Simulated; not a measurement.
`N[CH2][InH2]` + `OC=S` → `NCC(O)=S` + `[InH3]`  (formal exchange of groups at a C–In bond)

Computed with an electronic-structure code on PBE0-D4/def2-TZVP structures; ΔE is electronic, products minus reactants. CBS: MP2 limit from def2 TZ/QZ plus the TZ coupled-cluster correction, frozen cores. This one scheme is used for every species. Functionals use def2-TZVPP. Elements past krypton have def2 core potentials. For In outer-core shells are correlated without core-valence functions, which leaves a few kJ/mol of doubt a bond. One conformer a species, not always the lowest.

`N[CH2][InH2]`:

Cartesian coordinates in Å:
```
N 0.443 1.061 -0.912
C 0.634 0.228 0.269
In -1.145 -0.960 0.633
H 0.232 0.503 -1.729
H 1.278 1.595 -1.128
H 0.762 0.871 1.144
H 1.516 -0.432 0.240
H -2.131 -1.365 -0.733
H -1.589 -1.500 2.215
```

`OC=S`:

Cartesian coordinates in Å:
```
O -0.226 -0.980 0.060
C 0.014 0.329 0.120
S -0.360 1.250 1.381
H 0.078 -1.333 -0.785
H 0.494 0.733 -0.776
```

`NCC(O)=S`:

Cartesian coordinates in Å:
```
N 1.045 0.918 -0.739
C -0.271 0.763 -0.170
C -0.568 -0.538 0.537
O 0.052 -1.564 -0.038
S -1.556 -0.701 1.818
H 1.755 0.883 -0.018
H 1.247 0.174 -1.395
H -1.017 0.850 -0.970
H -0.479 1.575 0.527
H -0.209 -2.362 0.448
```

`[InH3]`:

Cartesian coordinates in Å:
```
In 0.000 0.000 0.000
H 0.468 0.671 1.518
H 0.691 -1.486 -0.535
H -1.159 0.815 -0.982
```

| level | ΔE (kcal/mol) |
| --- | --- |
| PBE0-D4 | -12.2 |
| PBE0 | -11.6 |
| MP2/def2-TZVPP | -9.8 |
| HF/def2-QZVPP | -13.9 |

Task: What does CCSD(T)/CBS give? (Estimate.)

Result: the program gave: -9.6 kcal/mol. The listed levels differ from it by -2.6, -2.0, -0.2, -4.3 kcal/mol.

Largest T1 diagnostic among the species: 0.018.

In def2-TZVPP, CCSD(T) changes the Hartree–Fock value by +3.7 kcal/mol (the triples alone add +0.1 kcal/mol) and MP2 changes it by +4.5 kcal/mol. The D4 term adds −1.0 kcal/mol with B3LYP and −0.6 kcal/mol with PBE0; it sums over pairs of atoms, weighted by their polarisabilities, and B3LYP, whose exchange is more repulsive, gets the larger term.

B3LYP here is the variant with VWN-RPA as its local correlation; programs differ in this.

CCSD(T)/CBS has its own doubt, a few kJ/mol and more with outer-core shells, so smaller differences from it don't rank the levels.

Wall times of runs on species here (4 to 10 atoms): PBE0-D4/def2-TZVPP single point (4 runs), 1.1 to 4.2 s each on 2 to 4 threads; CCSD(T)/def2-TZVPP single point (4 runs), 3.8 s to 2.3 min each on 2 to 4 threads, plus one NVIDIA H100 GPU for one of the runs; MP2/def2-QZVPP single point, 21 s on 4 threads; PBE0-D4/def2-TZVP relaxation (4 runs), 6.5 to 56 s each on 2 to 4 threads; PBE0-D4/def2-TZVP vibrational analysis (3 runs), 22 to 93 s each on 2 threads; CCSD(T)/def2-QZVPP single point (3 runs), 17 to 38 s each on 2 threads, plus one NVIDIA H100 GPU for one of the runs. They ran on various AMD EPYC and Intel Xeon processors (where recorded). Some hosts and some GPUs were shared, and the program was a development build.
